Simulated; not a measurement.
Program: an electronic-structure code.

The input (input.yaml):

```yaml
crystal:
  periodic: [false, false, false]
  atoms:
    - { symbol: C, position_ang: [-0.675979, 0.360529, -0.396896] }
    - { symbol: Si, position_ang: [0.810409, -0.259867, 0.461819] }
    - { symbol: Br, position_ang: [0.902472, -2.365603, 0.81095] }
    - { symbol: H, position_ang: [-1.253248, -0.45003, -0.941346] }
    - { symbol: H, position_ang: [-0.415952, 1.282175, -1.034289] }
    - { symbol: H, position_ang: [-1.441942, 0.738216, 0.295174] }
    - { symbol: H, position_ang: [1.907462, 0.44313, 1.140667] }
total_charge: 1
basis:
  gaussian: { orbitals: def2-SVP }
hamiltonian:
  xc: b3lyp
  dispersion: d4
md:
  timestep: 1.0
  n_steps: 25
  ensemble: nve
  temperature: 100000.0
  initial_velocities: maxwell_boltzmann
  seed: 456319
  masses: [{ species: H, mass: 2.014 }]
```

Command:

```bash
$ dft run input.yaml --threads 1 --pin off --max-ram 2048MiB --backend cpu --events-out ev --progress --plain --runs-dir out
```

Q: What happens when this is run, and what is wrong with the input?

A: The starting temperature is far beyond what bonds survive. The program accepted the input, but its numbers aren't properties of this system. The run was cut off at its time limit.

```
md step     0: t =     0.00 fs  T = 100000.0 K  F+E_penalty+E_count = -79008.67777692 eV  E_kin = 64.629999 eV  conserved = -78944.04777745 eV  (24 SCF iters)
[... lines left out ...]
Error: SIGTERM received: run cancelled behind 221 evaluations of the mean field
```

Cost: the B3LYP-D4/def2-SVP dynamics run behind this (7 atoms in its input) was stopped at its time limit after 90 s of wall time on one thread of Arm Neoverse V1, with a peak memory of 0.17 GiB. The host was shared, so the time is rough. The program was a development build.
